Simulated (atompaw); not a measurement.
**Pseudopotential generation for curium (Cm): PAW (atompaw), PBE, scalar-relativistic.**

* Element: Cm
* Generator: atompaw 4.2.0.5
* Type: PAW
* Functional: PBE
* Relativity: scalar-relativistic
* Frozen core: [Xe] 4f14 5d10 6s2
* Valence charge: 16
* Reference configuration: 5f7 6p6 6d1 7s2 7p0
* Partial waves: 7s (bound): rc 3.00 bohr; 7s channel at 5 Ry: rc 3.00 bohr; 6p (bound): rc 2.90 bohr; 7p (bound, empty): rc 3.00 bohr; 6d (bound): rc 3.00 bohr; 6d channel at 3.5 Ry: rc 3.00 bohr; 5f (bound): rc 1.55 bohr; 5f channel at 1.05 Ry: rc 1.55 bohr
* Local potential: ultrasoft scheme with l = 4 at -0.5 Ry, radius 2.90 bohr
* Core correction: smooth core density matched at 1.90 bohr
* Augmentation charge: sinc compensation charge, radius 2.85 bohr; PAW radius 3.00 bohr; waves and projectors: custom polynom2 7 10 vanderbiltortho

(1) Estimate the cutoffs (Ry, on a coarse ladder) from which the occupation-weighted sum of valence levels, in a spherical-Bessel basis at the reference potential, stays within 10 and 1 mRy of its value at 400 Ry.

(2) Does the potential have ghost states?

(3) Is the overlap operator S = 1 + Σ q|β⟩⟨β| positive definite (Bessel basis up to 400 Ry)?

(4) Which valence shell sets the plane-wave cutoff?

## Answers

(1) over 300 Ry and over 300 Ry.

(2) No extra level below or beside the all-electron valence levels (s, p, d, f tested).

(3) Yes: its lowest eigenvalue is 0.76 (s channel).

(4) 5f: its level needs over 300 Ry to come within 1 mRy, against 25 Ry for 6p.

Time and hardware: the atompaw run behind this needed 11 s of wall time on one thread (processor not recorded).
